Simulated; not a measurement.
Reactions of H5NO2Si, SMILES `N[SiH](O)O`.

Gas-phase electronic energies from the program, PBE0-D4/def2-TZVP geometries. CCSD(T)/CBS is the MP2 limit (def2-TZVPP, def2-QZVPP) plus CCSD(T) − MP2 in def2-TZVPP, frozen cores. This one scheme is used for every species. DFT in def2-TZVPP. B3LYP here is the variant with VWN-RPA as its local correlation; programs differ in this. Open shells (•) are unrestricted, without spin–orbit coupling. Each species was taken in one conformer, which may not be the lowest.

| reaction | r2SCAN-D4 (kJ/mol) | PBE-D4 (kJ/mol) | HF/CBS(def2) (kJ/mol) | B3LYP-D4 (kJ/mol) | CCSD(T)/CBS(def2) (kJ/mol) |
| --- | --- | --- | --- | --- | --- |
| `N[SiH](O)O` + `N[SiH2]S` → `N[SiH2]S[SiH](N)O` + H₂O | 21 | 7 | 63 | 23 | 22 |
| `N[SiH](O)O` + `CN([SiH2]F)[SiH2]F` → `CN([SiH2]F)[SiH](O)O` + `N[SiH2]F` | -4 | -3 | 0 | -4 | -1 |
| `N[SiH](O)O` + `[SiH3]`• → `N[Si](O)O`• + SiH₄ | 13 | 8 | 24 | 13 | 18 |
| `N[SiH](O)O` + `O[SiH](S)Cl` → `O[SiH](O)S[SiH](O)Cl` + NH₃ | -11 | -18 | 13 | -9 | -8 |
| `N[SiH](O)O` + `[OH][AlH2]` → `O[SiH](O)[O][AlH2]` + NH₃ | -70 | -63 | -85 | -72 | -72 |
| `N[SiH](O)O` + H₂S → `O[SiH](O)S` + NH₃ | 2 | -4 | 17 | 6 | 6 |

Largest T1 diagnostic: 0.015, for `[SiH3]`•.

Wall-clock times of runs on species here: PBE0-D4/def2-TZVP vibrational analysis (12 runs), 0.8 s to 1.8 min each. They ran on 2 to 4 threads of various AMD EPYC and Arm Neoverse processors (where recorded). Some shared hosts; development build.
